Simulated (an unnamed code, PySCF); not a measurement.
C4H5NSi. Atoms are numbered in the order given.

```xyz
11

N     -0.1493    -3.0219     0.0000
C     -0.0139    -1.8710     0.0000
C      0.1122    -0.4468     0.0000
C      1.2475     0.2924     0.0000
C      0.8483     1.7614     0.0000
Si    -0.9460     1.1060     0.0000
H      2.2774    -0.0905     0.0000
H      1.1883     2.3105    -0.8931
H      1.1883     2.3105     0.8931
H     -1.7647     1.3613    -1.2169
H     -1.7647     1.3613     1.2169
```

The structure is a stationary point at ωB97X-D3(BJ)/def2-SVP. The structure was generated by enumeration, and PubChem lists no compound with its InChIKey, so it may never have been made.

Vertical ionisation energy (IE) and electron affinity (EA) in eV. Rows of orbital energies are one-electron estimates. Where ΔSCF, EOM or ADC give a negative EA the extra electron is unbound and the value depends on the basis.

| level | IE | EA |
|---|---|---|
| −ε(HOMO), −ε(LUMO), HF/def2-TZVP (PySCF) | ___ | ___ |
| −ε(HOMO), −ε(LUMO), PBE/def2-TZVP (PySCF) | 7.02 | 2.60 |
| ΔSCF, CAM-B3LYP/def2-TZVPD (unnamed code), final states of multiplicity 2 and 2 | 10.12 | -0.13 |
| ΔSCF, PBE/def2-TZVPD (unnamed code), final states of multiplicity 2 and 2 | 9.88 | -0.09 |

### Question
Some entries are withheld; supply them. (The exact figures need the calculation; the answer reports its results.)

### Answer

- −ε(HOMO), −ε(LUMO), HF/def2-TZVP (PySCF), IE: 10.43
- −ε(HOMO), −ε(LUMO), HF/def2-TZVP (PySCF), EA: -2.23

### Question
What vertical singlet–triplet gap does ΔSCF give with CAM-B3LYP/def2-TZVPD (unnamed code) and with PBE/def2-TZVPD (unnamed code)? (Estimate from the structure and the level; the computed values follow.)

### Answer
3.72 and 3.66 eV (triplet above singlet where positive).
